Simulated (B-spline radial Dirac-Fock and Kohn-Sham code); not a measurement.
# Ho¹⁰⁺: K-LL lines in intermediate coupling

System: Ho¹⁰⁺, [Kr] 4d10 4f9 5s2.

Level of theory: Dirac-Fock (average of configuration) total-energy differences with a finite nucleus, the Breit interaction including its frequency dependence, and self-energy and vacuum-polarisation corrections; a radial B-spline solver. The two-hole levels come from diagonalising the Coulomb interaction among the jj configurations; intensities are independent-particle Coulomb rates. Kinetic energies are from the vacuum level. Correlation and solid-state effects are left out. Open outer shells are spectators and are not coupled to the holes. The rates lack the Breit term, which in heavy atoms raises K-L1L1 and K-L1L2. Labels follow the leading weight; the literature often keeps the label of the LS limit.

| kinetic energy (eV) | J | leading jj holes (weight) | leading LS term (weight) | intensity (%) |
| --- | --- | --- | --- | --- |
| 36423.6 | 0 | L1L1 (1.00) | ¹S0 (1.00) | 10.4 |
| 36909.5 | 1 | L1L2 (1.00) | ³P1 (0.61) | 14.8 |
| 36948.8 | 0 | L1L2 (1.00) | ³P0 (1.00) | 1.7 |
| 37343.1 | 0 | L2L2 (1.00) | ³P0 (0.64) | 2.5 |
| 37735.8 | 1 | L1L3 (1.00) | ¹P1 (0.61) | 12.1 |
| 37806.6 | 2 | L1L3 (1.00) | ³P2 (1.00) | 2.9 |
| 38212.0 | 2 | L2L3 (1.00) | ¹D2 (0.68) | 39.3 |
| 38235.6 | 1 | L2L3 (1.00) | ³P1 (1.00) | 0.1 |
| 39037.5 | 0 | L3L3 (1.00) | ¹S0 (0.64) | 2.2 |
| 39082.0 | 2 | L3L3 (1.00) | ³P2 (0.68) | 13.9 |

The strongest line, by its leading LS label ¹D2, lies at 38212.0 eV. The mean weight of the leading component is 1.00 in jj and 0.79 in LS coupling, so jj labels describe these levels better.

Values without a named source are computed, but for edge energies of neutral atoms, which are taken from tables.
